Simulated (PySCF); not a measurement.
Structure problem from calculated spectra and properties.

Formula: CH8FNSi2.

| Quantity | Value |
| --- | --- |
| 1H NMR | chemical shifts (computed TMS as zero) by class: 5.34 (2 H), 5.04 (2 H), 0.30 (3 H), -0.24 (1 H) ppm [GIAO PBE0/pcSseg-1] |
| Dipole | 1.77 D [PBE0/def2-SVPD] |
| NMR, other nuclei | isotropic shieldings of nuclei other than C and H, by class: 251 (1 N), 374 (1 F), 360 (1 Si), 384 (1 Si) ppm [GIAO PBE0/pcSseg-1] |
| UV, first state | lowest singlet excitation: 6.21 eV (200 nm, f = 0.002) [TDDFT PBE0/def2-SVPD] |
| 13C NMR | chemical shifts (computed TMS as zero) by class: -4.7 (1 C) ppm [GIAO PBE0/pcSseg-1] |
| Rotational structure | rotational constants A, B, C: 7.336, 1.431, 1.250 GHz [GFN2-xTB] |

Gas-phase values; electronic properties from PySCF, density fitting. Levels stand in brackets. The structure is a single GFN2-xTB conformer in the gas phase; no vibrational or solvent corrections. NMR classes are plain means over equivalent atoms (diastereotopic ones count apart unless rotation or inversion swaps them), as if these changed places fast.

Question: What is the compound? Reason from the data.

Answer: Numbering: `[CH3:1][SiH2:2][NH:3][SiH2:4][F:5]`. Its formula, CH8FNSi2, gives 0 degrees of unsaturation, so no ring and no π bond. The one carbon: Si-methyl carbon [C1] (-4.7 ppm). Hydrogen classes from least to most shielded: 2 H on a fluorine-bound silicon, Si4 (5.34 ppm), 2 H on an SiH2 silicon, Si2 (5.04 ppm), 3 H on an Si-methyl carbon, C1 (0.30 ppm), 1 H on a nitrogen bridging silicon atoms, N3 (-0.24 ppm). The other shieldings belong to: 251 ppm, nitrogen bridging silicon atoms [N3]; 374 ppm, silicon-bound fluorine [F5]; 360 ppm, fluorine-bound silicon [Si4]; 384 ppm, SiH2 silicon [Si2]. The optimised geometry has point group C1 and is an asymmetric top. Structure: `F[SiH2]N[SiH2]C`. The assignments are read from this structure; whether some other isomer fits the data as well wasn't checked.

The values belong to the conformer `[CH3:1][SiH2:2][NH:3][SiH2:4][F:5]`: C1–Si2–N3–Si4 -25°, Si2–N3–Si4–F5 -176°.

Wall times with 13 atoms in the input: PBE0/pcSseg-1 NMR shielding, 35 s; TDDFT PBE0/def2-SVPD, 38 s. They ran on one thread of Arm Neoverse N1. Each time covers all that its run computed. The hosts were shared with other jobs, which can slow a run.
